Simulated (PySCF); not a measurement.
## Identify the compound

The spectra below were simulated for a compound C$_{7}$H$_{11}$NSi.

1H NMR (400 MHz, computed): δ 7.52 (d, 1H), 6.95 (d, 1H), 3.66 (m, 1H), 2.05 (s, 1H), 1.84 (m, 2H), 1.78 (m, 2H), 0.49 (s, 3H).

13C{1H} NMR (computed): δ 149.8 (CH2), 103.8 (CH), 92.6 (C), 64.5 (CH), 29.7 (CH2, 2C), 1.2 (CH3).

PySCF 2.14 calculation with shielding tensors at PBE0/pcSseg-1 (GIAO) and GFN2-xTB structure; averaged over atoms made equivalent by symmetry, fast rotation or ring inversion, non-relativistic, one conformer, gas phase.

References, each an isolated molecule treated in the same way: 1H (31.72 ppm) and 13C (186.93 ppm) against TMS.

**Question.** Which of these isomers gave the spectra?
A. C#C[Si@]1(C)C[C@@H](N=C)C1
B. N#C[C@H]1C[Si@H](C2CC2)C1
C. [H]/N=C(\CC#C[SiH3])C1CC1

**Answer.** A. 

Rings plus π bonds: 4 (1 ring in the answer). 6 carbon signals for 7 carbons: some carbons are equivalent by symmetry or fast rotation. Carbon types of the structure: 1 × C, 2 × CH, 3 × CH2, 1 × CH3, which accounts for all hydrogens. δC 149.8: C=N carbon. δC 103.8: terminal alkyne carbon; sp carbons lie upfield of alkene carbons because the cylindrical π system leaves one tensor component strongly shielded. δC 92.6: alkyne carbon; the triple bond shields along its axis, which puts it between sp3 and sp2 carbons. δC 64.5: sp3 CH bonded to N; pulled downfield by the heteroatom. δH 2.05: hydrogen on a terminal alkyne carbon; it lies on the axis of the triple bond, in its shielding cone.

The others: [H]/N=C(\CC#C[SiH3])C1CC1 would give 5 signals for carbon-bound and other non-exchanging H, not 7; N#C[C@H]1C[Si@H](C2CC2)C1 would give 5 carbon signals, not 6.

Shifts are as computed. Against solution values, carbons near 30 ppm lie about +3 ppm off and those near 130 ppm about +5 ppm. Of 1211 compounds with measured shifts, 218 miss one by over three times the rms of a fit or turn the order of signals round; such compounds aren't used in these exercises. Multiplicities follow the n + 1 count of equivalent neighbours, as no J values were calculated; m marks all less simple cases, F and P coupling included.

Timing: 3 timed runs behind this (PBE0/pcSseg-1 NMR shielding; inputs of 20 atoms) took 50 s to 2 min of wall time each, on one thread of various Arm Neoverse and Intel Xeon processors. The hosts were shared with other jobs, which can slow a run.
